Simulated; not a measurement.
Species: the californium ion Cf+. Configuration: [Rn] 5f(up 7, down 3) 7s(up 0.5, down 0.5) (fractional occupations, a model configuration). All-electron calculation, scalar-relativistic Kohn-Sham, r2SCAN, spin-polarised, spherical densities, finite nucleus; meta-GGA in the generalised Kohn-Sham scheme; Fermi nuclear charge, rms radius 5.84 fm (estimated from 0.836 A^(1/3) + 0.57 fm). Program: a radial shooting solver on a logarithmic mesh with Libxc functionals.

Radial electron density D(r) = 4 pi r^2 rho(r):

```
   r/bohr * D(r) (the largest magnitude, 191, reaches the edge; | marks zero)
 0.001828 |                 *
 0.002518 |                       *
 0.003468 |                              *
 0.004775 |                                     *
 0.006576 |                                        *
 0.009056 |                                        *
  0.01247 |                                     *
  0.01718 |                                    *
  0.02346 |                                          *
  0.03231 |                                                     *
   0.0445 |                                                      *
  0.06128 |                                             *
  0.08439 |                                                *
   0.1162 |                                                      *
     0.16 |                                      *
   0.2204 |                                    *
   0.3011 |                                     *
   0.4147 |                  *
   0.5711 |             *
   0.7864 |          *
    1.083 |     *
    1.491 |  *
    2.054 |*
    2.828 *
    3.864 *
    5.321 *
    7.328 *
    10.09 *
```

D(r) has 4 maxima, at r = 0.00753, 0.0385, 0.109, 0.265 bohr, and minima at 0.0156, 0.0680, 0.189 bohr, inside which lie 1.82, 10.73, 30.16 electrons.

Timing: the calculation behind this took 0.28 s on one thread (processor not recorded).
